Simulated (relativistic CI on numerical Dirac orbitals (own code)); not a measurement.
**Hyperfine structure of Pa LXXII, mass number 231**

Method of calculation: Dirac-Coulomb-Breit CI, KLI orbitals optimised for each configuration, model QED (radiative potential, 1s self-energy scaled to tabulated hydrogen-like ionisation energies), unscaled Slater integrals (own radial code, finite nucleus).

Configuration list (outside the closed core [Ne]): 3s²3p⁶3d², 3s²3p⁵3d³, 3s3p⁶3d³, 3s²3p⁶3d4s, 3s²3p⁶3d4p, 3s²3p⁶3d4d, 3s²3p⁵3d²4s, 3s²3p⁶3d4f, 3s²3p⁵3d²4p, 3s²3p⁵3d²4d, 3s²3p⁶4s², 3p⁶3d⁴, 3p⁵3d⁵, 3p⁵3d⁴4s. Double excitations out of closed p, d and f shells are left out; levels of such configurations are missing from the list, as are those of other unlisted configurations, and high levels can miss mixing partners. These lack a partner that the ground configuration has and come out too high: 3s²3p⁵3d²4p, 3s²3p⁵3d²4d.

Nuclear spin I = 3/2, μ = 1.99 μN, Q = -1.72 b (tables of Stone and Pyykkö). The electronic factors are computed for point nuclear moments, without core polarisation or the Bohr-Weisskopf and QED corrections.

```tsv
Level	E (Ry)	A (GHz)	B (GHz)
3s²3p⁶3d² ³F2	0.0000	311.3	-7.95
3s²3p⁶3d² ³F3	14.2848	173	-103
3s²3p⁶3d² ¹G4	15.6188	187.9	-581
3s²3p⁶3d² ³P1	15.8458	-27.38	-117
3s²3p⁶3d² ³F4	29.3334	117.7	-277
```

Levels with J = 0, under 50 % of one LS term, or S terms without an open s electron are left out. Small factors come from cancelling terms and can be off by tens of per cent or more.

At this charge energies of transitions that change n are usually good to better than 1 %, and those within a shell (Δn = 0) to a few per cent.

**Question.** Give the hyperfine levels of 3s²3p⁶3d² ³F2 relative to its centre of gravity.

**Answer.** With K = F(F + 1) − I(I + 1) − J(J + 1), E = AK/2 + B[¾K(K + 1) − I(I + 1)J(J + 1)]/[2I(2I − 1)J(2J − 1)]: F = 1/2: -1408, F = 3/2: -933.9, F = 5/2: -150.7, F = 7/2: 932 GHz.

LS names give the leading component of a level, which can be under half, so a name can repeat, a term be missing and a line seem to break the LS rules.

Cost: the calculation behind this took 0.89 s on one thread of Intel Xeon 6975P-C (Granite Rapids). The host was shared, so the time is rough.
